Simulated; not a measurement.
Coupled-cluster run, `C[N]=[W]([CH3])(=[N]C)[O]C`.

```yaml
crystal:
  periodic: [false, false, false]
  atoms:
    - {symbol: C, position_ang: [0.276556, 1.358150, -2.361071]}
    - {symbol: N, position_ang: [0.507481, 0.556326, -1.214253]}
    - {symbol: W, position_ang: [0.147473, -0.381078, 0.223153]}
    - {symbol: C, position_ang: [0.630314, -2.376638, -0.350565]}
    - {symbol: N, position_ang: [-1.575344, -0.453484, 0.539543]}
    - {symbol: C, position_ang: [-2.974369, -0.237626, 0.550934]}
    - {symbol: O, position_ang: [1.170069, 0.157714, 1.718788]}
    - {symbol: C, position_ang: [2.086316, 1.152913, 2.074365]}
    - {symbol: H, position_ang: [0.672711, 0.863891, -3.255106]}
    - {symbol: H, position_ang: [-0.790995, 1.545071, -2.523863]}
    - {symbol: H, position_ang: [0.782688, 2.325551, -2.269656]}
    - {symbol: H, position_ang: [0.421408, -3.058244, 0.479813]}
    - {symbol: H, position_ang: [1.691164, -2.442115, -0.611122]}
    - {symbol: H, position_ang: [0.046294, -2.702757, -1.213143]}
    - {symbol: H, position_ang: [-3.503679, -1.194261, 0.475960]}
    - {symbol: H, position_ang: [-3.299956, 0.388788, -0.287778]}
    - {symbol: H, position_ang: [-3.295532, 0.243694, 1.481827]}
    - {symbol: H, position_ang: [1.588633, 1.931118, 2.661838]}
    - {symbol: H, position_ang: [2.875709, 0.709994, 2.688685]}
    - {symbol: H, position_ang: [2.543060, 1.612984, 1.191660]}
basis:
  gaussian: {orbitals: def2-TZVPP}
correlation: {method: ccsd_t}
output: {orbitals: {seedname: orbitals}}
```

```sh
$ dft run in.yaml --threads 5 --pin off --events-out ev --progress --plain --max-ram 66560MiB --backend cuda --devices 0, --max-vram 37GiB
```

Output of the program, abridged:

```
Functional definition: HF
2652 factors; integrals over basis functions are off by at most 1.1e-3 eV
mean field evaluation 1: about -11113.1396 eV, gradient 7.0e1 eV
mean field evaluation 2: about -11113.5884 eV, gradient 7.1e1 eV
mean field evaluation 4: about -11123.3370 eV, gradient 1.3e1 eV
mean field evaluation 8: about -11123.7865 eV, gradient 1.2e0 eV
mean field evaluation 16: about -11123.7917 eV, gradient 2.7e-6 eV
mean field -11123.79173247 eV, -408.7918061916 hartree, gradient 2.8e-6 eV, S^2 0.000000; 0 other end points of the search recorded, 0 dependent functions left out
7 core orbitals not correlated: weight in the atoms' cores, before any rotation towards them, 1.000 or more for the frozen orbitals, at most 0.000 for the correlated occupied ones
reference -11123.79173247 eV, -408.7918061916 hartree; 29, 29 occupied and 405, 405 virtual orbitals, 2652 factors
second order -51.32153981 eV of doubles, -0.00000000 eV of singles
cycle   1  -48.60611682 eV  change     2.7e0 eV  update   2.8e-1
cycle   2  -50.46208745 eV  change    -1.9e0 eV  update   1.6e-1
cycle   3  -51.00156828 eV  change   -5.4e-1 eV  update   4.3e-2
cycle   4  -51.02369510 eV  change   -2.2e-2 eV  update   1.7e-2
cycle   5  -51.00839673 eV  change    1.5e-2 eV  update   5.1e-3
cycle   6  -51.01044705 eV  change   -2.1e-3 eV  update   2.3e-3
cycle   7  -51.01002631 eV  change    4.2e-4 eV  update   9.4e-4
cycle   8  -51.00926482 eV  change    7.6e-4 eV  update   3.7e-4
cycle   9  -51.00937419 eV  change   -1.1e-4 eV  update   1.5e-4
cycle  10  -51.00957928 eV  change   -2.1e-4 eV  update   6.5e-5
cycle  11  -51.00942033 eV  change    1.6e-4 eV  update   3.4e-5
cycle  12  -51.00940023 eV  change    2.0e-5 eV  update   1.6e-5
perturbative correction -2.64019729 eV, -0.0970254607 hartree
Total energy: -11177.44132999 eV, -410.7633925354 hartree
```

Run time 36 s (5 threads of an AMD EPYC 7R13 on a shared host and a share of an NVIDIA H100 80 GB); peak host memory 0.9 GiB.

The correlation energy is -53.650 eV, 4.9 % of it from (T); the T1 diagnostic reads 0.0181.
